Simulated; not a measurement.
Isolated molecules relaxed with PBE0-D4/def2-TZVP; ΔE leaves out vibrations. CCSD(T)/CBS is the MP2 limit (def2-TZVPP, def2-QZVPP) plus CCSD(T) − MP2 in def2-TZVPP, frozen cores. One conformer a species, not always the lowest.

Reaction (cleavage of the Si–Si bond): `C=C(S)[SiH2][SiH3]` + `N[SiH2]S` → `[SiH3]N[SiH2]S` + `C=C([SiH3])S`

`C=C(S)[SiH2][SiH3]`:

Cartesian coordinates in Å:
```
C 1.239 0.683 -1.688
C 0.843 0.677 -0.414
S 0.624 2.108 0.574
Si 0.413 -0.935 0.449
Si -1.842 -0.940 1.082
H 1.349 -0.245 -2.236
H 1.466 1.600 -2.226
H 0.945 3.028 -0.354
H 0.701 -2.036 -0.508
H 1.264 -1.104 1.659
H -2.703 -0.672 -0.100
H -2.204 -2.267 1.649
H -2.094 0.102 2.112
```

`N[SiH2]S`:

```xyz
8

N    -0.832    0.839    0.806
Si    0.459    0.010    0.061
S    -0.191   -1.042   -1.699
H    -0.966    1.823    0.644
H    -1.690    0.378    1.058
H     1.055   -1.020    0.949
H     1.466    1.050   -0.265
H     0.699   -2.038   -1.555
```

`[SiH3]N[SiH2]S`:

Cartesian coordinates in Å:
```
Si -0.774 -1.155 -1.133
N 0.389 -0.605 0.022
Si 0.236 0.636 1.199
S 1.641 2.228 0.952
H -1.971 -0.289 -1.001
H -0.238 -1.062 -2.519
H -1.164 -2.572 -0.901
H 1.299 -1.044 -0.027
H 0.545 0.164 2.572
H -1.161 1.120 1.104
H 1.199 2.579 -0.268
```

`C=C([SiH3])S`:

```xyz
10

C    -0.324   -0.610    1.251
C    -0.395   -0.061    0.037
Si    1.165    0.512   -0.831
S    -1.877    0.186   -0.865
H     0.632   -0.730    1.748
H    -1.202   -0.956    1.790
H     1.086    1.966   -1.125
H     1.337   -0.215   -2.115
H     2.310    0.235    0.071
H    -2.732   -0.326    0.039
```

```
             level  ΔE (eV)
    MP2/def2-QZVPP    -0.64
SCS-MP2/def2-QZVPP    -0.68
```

Q: What does CCSD(T)/CBS give? (An estimate is asked.)

A: The calculation gave: -0.57 eV. The listed levels differ from it by -0.07, -0.11 eV.

Largest T1 diagnostic among the species: 0.013.

In def2-TZVPP, CCSD(T) changes the Hartree–Fock value by +0.16 eV (the triples alone add +0.02 eV) and MP2 changes it by +0.10 eV. From PBE to PBE0 (25 % exact exchange), in def2-TZVPP and without D4, ΔE moves by −0.06 eV.

CCSD(T)/CBS has its own doubt, a few kJ/mol and more with outer-core shells, so smaller differences from it don't rank the levels.

Wall-clock times of runs on species here (8 to 13 atoms): PBE0-D4/def2-TZVPP single point (4 runs), 2.8 to 5.5 s each on 2 to 4 threads; MP2/def2-QZVPP single point (4 runs), 14 to 46 s each on 2 to 4 threads; PBE0-D4/def2-TZVP relaxation (4 runs), 29 to 58 s each on 2 to 4 threads; CCSD(T)/def2-TZVPP single point (4 runs), 33 s to 4.7 min each on 2 to 4 threads; PBE0-D4/def2-TZVP vibrational analysis (2 runs), 75 s to 2.9 min each on 2 threads. They ran on Arm Neoverse V1 or Arm Neoverse V2. The hosts were shared, so the times are rough. The program was a development build.
